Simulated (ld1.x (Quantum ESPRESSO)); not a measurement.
**Zr (Z = 40): PAW pseudisation with PBE, scalar-relativistic reference atom.**

zirconium (Zr), PAW, made with ld1.x (Quantum ESPRESSO) 7.5 (PBE, scalar-relativistic). Core [Ar] 3d10, reference 4s2 4p6 4d2 5s0 5p0 (charge +2). Waves: 4s (bound): rcut 1.55, rcutus 1.60 bohr; 5s (bound, empty): rcut 1.55, rcutus 1.60 bohr; 4p (bound): rcut 1.85, rcutus 2.10 bohr; 5p (bound, empty): rcut 1.85, rcutus 2.10 bohr; 4d (bound): rcut 1.50, rcutus 2.10 bohr; 4d channel at -0.35 Ry: rcut 1.50, rcutus 2.10 bohr; 4f channel at 0.2 Ry: rcut 1.60, rcutus 2.15 bohr; 4f channel at 1.3 Ry: rcut 1.60, rcutus 2.15 bohr. Local part: all-electron potential smoothed inside 1.65 bohr (lloc = -1). Core correction: Bessel-smoothed model core inside 0.80 bohr. Augmentation charge: BESSEL, radius 1.70 bohr.

(1) Is the overlap operator S = 1 + Σ q|β⟩⟨β| positive definite (Bessel basis up to 400 Ry)?

(2) Tests: 4s2 4p6 4d2 5s2 5p0; 4s2 4p6 4d2 5s1 5p0; 4s2 4p6 4d1 5s0 5p0; 4s2 4p6 4d2 5s1 5p1; 4s2 4p6 4d2.5 5s1.5 5p0; 4s2 4p5 4d2 5s2 5p0; 4s2 4p6 4d2 5s1.5 5p0. Which has the largest error in its energy relative to the reference configuration, and how large is it?

Results:

(1) No: its lowest eigenvalue is -0.072, in the p channel, so the generalised eigenproblem breaks down once the basis is large enough.

(2) 4s2 4p6 4d2 5s2 5p0, with +3.8 meV (all-electron minus pseudo) on -20.08 eV.

The ghost test of this file was not conclusive. Its overlap operator is not positive definite in a basis up to 400 Ry (lowest eigenvalue p -0.07), so the file is unfit for use: the generalised eigenproblem breaks down once the basis is large enough, and its test numbers describe a broken file.

Cost: the run behind this took 3.9 s of wall time on one thread (processor not recorded).
